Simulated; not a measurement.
The numbers below are computed, except where a source is named.
All-electron atom: Si10+ in [He] 2s2 (the NIST ground configuration). Code: a radial shooting solver on a logarithmic mesh with Libxc functionals. Model: scalar-relativistic Kohn-Sham, PBE, spin-polarised, spherical densities, finite nucleus; Fermi nuclear charge, rms radius 3.1224 fm.

Radial electron density D(r) = 4 pi r^2 rho(r):

```
   r/bohr * D(r) (the largest magnitude, 15.7, reaches the edge; | marks zero)
 0.008573 |    *
 0.009437 |     *
  0.01039 |      *
  0.01153 |       *
  0.01269 |        *
  0.01397 |          *
  0.01537 |            *
  0.01692 |              *
  0.01863 |                *
   0.0205 |                  *
  0.02257 |                     *
  0.02504 |                        *
  0.02757 |                            *
  0.03035 |                               *
   0.0334 |                                  *
  0.03677 |                                      *
  0.04047 |                                          *
  0.04455 |                                             *
  0.04904 |                                                *
  0.05441 |                                                   *
   0.0599 |                                                     *
  0.06593 |                                                      *
  0.07258 |                                                      *
  0.07989 |                                                     *
  0.08794 |                                                   *
   0.0968 |                                                *
   0.1066 |                                            *
   0.1182 |                                       *
   0.1301 |                                 *
   0.1433 |                            *
   0.1577 |                       *
   0.1736 |                  *
   0.1911 |               *
   0.2103 |            *
   0.2315 |           *
   0.2569 |           *
   0.2828 |            *
   0.3113 |             *
   0.3426 |               *
   0.3771 |                *
   0.4151 |                *
    0.457 |               *
    0.503 |             *
   0.5582 |           *
   0.6144 |        *
   0.6763 |      *
   0.7444 |    *
   0.8195 |  *
    0.902 | *
   0.9929 |*
    1.093 *
    1.213 *
    1.335 *
    1.469 *
    1.617 *
```

D(r) has 2 maxima, at r = 0.0703, 0.402 bohr, and minima at 0.245 bohr, inside which lie 2.07 electrons.

The run behind this needed 0.06 s on one thread (processor not recorded).
